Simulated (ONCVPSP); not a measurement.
LDA (Perdew-Wang 92) ONCV dataset for Cr, scalar-relativistic all-electron reference.

ONCVPSP 4.0.1 was run on this input:

```
# ATOM AND REFERENCE CONFIGURATION
# atsym  z   nc   nv     iexc    psfile
  Cr 24.00    5    2  -001012      upf
#
#   n    l    f
    1    0    2.00
    2    0    2.00
    2    1    6.00
    3    0    2.00
    3    1    6.00
    3    2    5.00
    4    0    1.00
#
# PSEUDOPOTENTIAL AND OPTIMIZATION
# lmax
    2
#
#   l,   rc,      ep,       ncon, nbas, qcut
    0    2.95    0.00    4    8    2.50
    1    2.70    0.35    4    7    3.00
    2    1.35    0.00    3    8   12.60
#
# LOCAL POTENTIAL
# lloc, lpopt,  rc(5),   dvloc0
    4    5    1.35    3.00
#
# VANDERBILT-KLEINMAN-BYLANDER PROJECTORs
# l, nproj, debl
    0    1    3.10
    1    2    2.80
    2    2    1.70
#
# MODEL CORE CHARGE
# icmod, fcfact, rcfact
    2    0.25    1.10
#
# LOG DERIVATIVE ANALYSIS
# epsh1, epsh2, depsh
   -2.00    5.00    0.02
#
# OUTPUT GRID
# rlmax, drl
    6.00    0.01
#
# TEST CONFIGURATIONS
# ncnf
    4
# nvcnf
#   n    l    f
    2
    3    2    5.00
    4    0    0.00
#
    2
    3    2    4.00
    4    0    0.00
#
    2
    3    2    3.00
    4    0    0.00
#
    2
    3    2    5.00
    4    0    0.50
#
```

Command:

```bash
oncvpsp.x < Cr.dat > Cr.out
```

The program printed (shortened: citation, most of the input echo, consistency checks and plot data are left out):

```
ONCVPSP  (Optimized Norm-Conservinng Vanderbilt PSeudopotential)
scalar-relativistic version 4.0.1

#   n    l    f        energy (Ha)
    1    0    2.00    -2.1559744E+02
    2    0    2.00    -2.4455340E+01
    2    1    6.00    -2.0590418E+01
    3    0    2.00    -2.7032797E+00
    3    1    6.00    -1.6665341E+00
    3    2    5.00    -1.1498418E-01
    4    0    1.00    -1.5403243E-01

Reference configufation results
  iterations    37
  all-electron total energy (Ha)   -1.04848122D+03

Begin loop to  construct optimized pseudo wave functions
and semi-local pseudopoentials for all angular momenta

Calculating optimized projector #   1

 for l=   0

    Fraction of norm inside rc  0.424014
    Optimizing pswf for qcut=   2.49 a_B^-1,  ecut=   3.11 Ha
    Residual kinetic energy error=  3.67D-04 Ha

    Energy error per electron        Cutoff
         Ha          eV             Ha
         0.01000     0.27211        1.35
         0.00100     0.02721        2.60
         0.00010     0.00272        8.39
         0.00001     0.00027       18.98

WARNING wellstate: moderately localized bound state found for n= 4 l=  1
WARNING scattering state with energy  0.05000000
WARNING will be used for the first projector

   Wellstate for l =  1  n =  4
     eigenvalue =   0.0500
     asymptotic potential =   0.5500
     half-point radius =  5.2007

   Wellstate for l =  1  n =  7
     eigenvalue =   2.8500
     asymptotic potential =   3.3500
     half-point radius =  5.0838

Calculating optimized projector #   1

 for l=   1

    Fraction of norm inside rc  0.289890
    Optimizing pswf for qcut=   2.99 a_B^-1,  ecut=   4.48 Ha
    Residual kinetic energy error=  5.36D-05 Ha

    Energy error per electron        Cutoff
         Ha          eV             Ha
         0.01000     0.27211        0.85
         0.00100     0.02721        2.51
         0.00010     0.00272        4.06
         0.00001     0.00027        7.78

Calculating optimized projector #   2

 for l=   1

    Fraction of norm inside rc  0.154977
    Optimizing pswf for qcut=   2.99 a_B^-1,  ecut=   4.48 Ha
    Residual kinetic energy error=  5.79D-02 Ha

    Energy error per electron        Cutoff
         Ha          eV             Ha
         0.01000     0.27211        5.91
         0.00100     0.02721       13.40
         0.00010     0.00272       23.34
         0.00001     0.00027       26.75

   Wellstate for l =  2  n =  5
     eigenvalue =   1.5850
     asymptotic potential =   2.0850
     half-point radius =  4.1743

Calculating optimized projector #   1

 for l=   2

    Fraction of norm inside rc  0.555552
    Optimizing pswf for qcut=  12.59 a_B^-1,  ecut=  79.22 Ha
    Residual kinetic energy error=  3.46D-06 Ha

    Energy error per electron        Cutoff
         Ha          eV             Ha
         0.01000     0.27211       43.07
         0.00100     0.02721       53.33
         0.00010     0.00272       61.83
         0.00001     0.00027       70.05

Calculating optimized projector #   2

 for l=   2

    Fraction of norm inside rc  0.076988
    Optimizing pswf for qcut=  12.59 a_B^-1,  ecut=  79.22 Ha
    Residual kinetic energy error=  1.12D-07 Ha

    Energy error per electron        Cutoff
         Ha          eV             Ha
         0.01000     0.27211       40.57
         0.00100     0.02721       52.12
         0.00010     0.00272       61.34
         0.00001     0.00027       68.45

Construct Vanderbilt / Kleinmman-Bylander projectors

B matrix Hermiticity error, ll=   1
   1   2    6.4904E-05

  Orthonormal projector coefficients  3.1473E+00  4.4441E-01

B matrix Hermiticity error, ll=   2
   1   2   -1.1893E-04

  Orthonormal projector coefficients -1.2768E+01 -3.2439E+00

Model core correction analysis
  based on d2Exc/dn_idn_j

d2excae - all-electron derivatives

   -2.081119D-02   -1.005378D-02
   -1.004850D-02   -3.067533D-02

d2excps - pseudofunction derivatives with no core correction

   -4.485127D-02   -1.214242D-02
   -1.213733D-02   -3.159685D-02

rms 2nd derivative error    1.211920E-02

amplitude prefactor, scale prefactor
    4.0805    1.3245

d2excps - pseudofunction derivatives with core correction

   -3.501226D-02   -1.076809D-02
   -1.076280D-02   -3.074792D-02

rms 2nd derivative error    7.118570E-03

Pseudoatom total energy   -9.953185

Diagnostic tests using Vanderbilt-Kleinman-Bylander pseudopotentials
  1 or more projectors used as specified by nproj input data

   l    rcore       rmatch      e in        delta e   norm test  slope test

   0   2.9549799   3.0446995  -0.1540324  -0.0000003   0.9999998   1.0000055

   1   2.7013746   2.7833942   0.0500000   0.0000007   1.0000229   1.0000229
   1   2.7013746   2.7833942   2.8500000   0.0000386   1.0001261   1.0001261

   2   1.3577413   1.3989653  -0.1149842  -0.0000021   1.0000673   1.0000532
   2   1.3577413   1.3989653   1.5850158   0.0000015   1.0002212   1.0002212

 Testing for bound ghosts
   n   l    E NL Schr. Eq   E Basis Diag.   E Cutoff

   1   0       -0.154033       -0.152568     21.41

   2   1       -0.039672       -0.020633     30.17

   3   2       -0.114986       -0.097840    186.62

 Testing for highly-localized positive-energy ghosts
       l    <radius>/rc     E Basis Diag.   E Cutoff

       0        0.250605       -0.074533     21.41  WARNING - GHOST(+)

       1        0.813792        4.060228     30.17  WARNING - GHOST(+)

Test configuration 0

   n   l     f        eae           eps        diff
   1   0  2.0000 -215.59744222
   2   0  2.0000  -24.45533960
   2   1  6.0000  -20.59041832
   3   0  2.0000   -2.70327965
   3   1  6.0000   -1.66653405
   3   2  5.0000   -0.11498418   -0.11498628   -2.10D-06
   4   0  1.0000   -0.15403243   -0.15403272   -2.93D-07

    Total energies and differences
      AE_ref= -1.04848122D+03  AE_tst= -1.04848122D+03  dif=  0.00D+00
      PS_ref= -9.95318500D+00  PS_tst= -9.95318500D+00  dif= -5.33D-15
      PSP excitation error=  5.33D-15

Test configuration 1

   n   l     f        eae           eps        diff
   1   0  2.0000 -215.85898812
   2   0  2.0000  -24.70715512
   2   1  6.0000  -20.84311715
   3   0  2.0000   -2.96327971
   3   1  6.0000   -1.92781864
   3   2  5.0000   -0.37339174   -0.37238836    1.00D-03

    Total energies and differences
      AE_ref= -1.04848122D+03  AE_tst= -1.04821909D+03  dif=  2.62D-01
      PS_ref= -9.95318500D+00  PS_tst= -9.69058274D+00  dif=  2.63D-01
      PSP excitation error= -4.64D-04

Test configuration 2

psatom: WARNING lschvkbb convergence error n,l,iter=   3   2  29
ea(ii),et,emin,emax -3.958269E-01 -4.354096E-01 -4.354096E-01 -4.354096E-01
run_config: WARNING for fully non-local PS atom, stg. 1
 WARNING no output for configuration 3

Test configuration 3

psatom: WARNING lschvkbb convergence error n,l,iter=   3   2   3
ea(ii),et,emin,emax -1.149863E-01 -1.264849E-01 -1.264849E-01 -1.264849E-01
run_config: WARNING for fully non-local PS atom, stg. 1
 WARNING no output for configuration 4

Test configuration 4

   n   l     f        eae           eps        diff
   1   0  2.0000 -215.72109392
   2   0  2.0000  -24.57461574
   2   1  6.0000  -20.71009478
   3   0  2.0000   -2.82639901
   3   1  6.0000   -1.79030187
   3   2  5.0000   -0.23794767   -0.23686045    1.09D-03
   4   0  0.5000   -0.26116417   -0.26146276   -2.99D-04

    Total energies and differences
      AE_ref= -1.04848122D+03  AE_tst= -1.04837778D+03  dif=  1.03D-01
      PS_ref= -9.95318500D+00  PS_tst= -9.84967353D+00  dif=  1.04D-01
      PSP excitation error= -6.63D-05
```

Note: ghosts flagged at negative energy: s at -2.03 eV; GHOST(+) flagged for p at 110.5 eV. A true bound ghost makes a file unfit for plane-wave use.

The run took about 2.4 s on one core of a shared server CPU.
